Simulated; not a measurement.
Neutral protactinium, configuration [Rn] 5f1.25 6d1.75 7s2 (fractional occupations, a model configuration).

Calculated with a radial shooting solver on a logarithmic mesh with Libxc functionals: scalar-relativistic Kohn-Sham, r2SCAN, spin-unpolarised, spherical densities, finite nucleus; meta-GGA in the generalised Kohn-Sham scheme; Fermi nuclear charge, rms radius 5.6995 fm.

Energy parts (hartree):
| part | energy |
|---|---|
| total | -27193.7768 |
| kinetic | 31802.1601 |
| electron-nucleus | -68667.0370 |
| Hartree | 10133.8634 |
| exchange-correlation | -462.7633 |

Orbitals (lengths in bohr, moments of r in powers of bohr; <r^-3> diverges for s and p1/2):
| orbital | occ. | eigenvalue (hartree) | <r^-3> |
|---|---|---|---|
| 1s | 2 | -4153.428 | - |
| 2s | 2 | -774.7943 | - |
| 2p | 6 | -646.3708 | 45370 |
| 3s | 2 | -195.5048 | - |
| 3p | 6 | -159.6170 | 10980 |
| 3d | 10 | -127.7932 | 1229 |
| 4s | 2 | -49.85307 | - |
| 4p | 6 | -38.08007 | 2867 |
| 4d | 10 | -25.96048 | 292.0 |
| 4f | 14 | -13.07030 | 64.63 |
| 5s | 2 | -11.10896 | - |
| 5p | 6 | -7.50166 | 660.1 |
| 5d | 10 | -3.60370 | 54.84 |
| 6s | 2 | -1.79150 | - |
| 6p | 6 | -0.90744 | 109.5 |
| 7s | 2 | -0.16655 | - |
| 5f | 1.25 | -0.15112 | 5.083 |
| 6d | 1.75 | -0.10526 | 4.112 |

The highest occupied level is 6d at -2.864 eV. The electron density at the nucleus is 6.296e+06 e/bohr^3 (large components only). Summed over all electrons, <r^2> = 108.5 bohr^2, which gives a Langevin (diamagnetic) susceptibility term of -85.9 x 10^-6 cm^3/mol.

Timing: the calculation behind this took 0.16 s of wall time on one thread (processor not recorded).
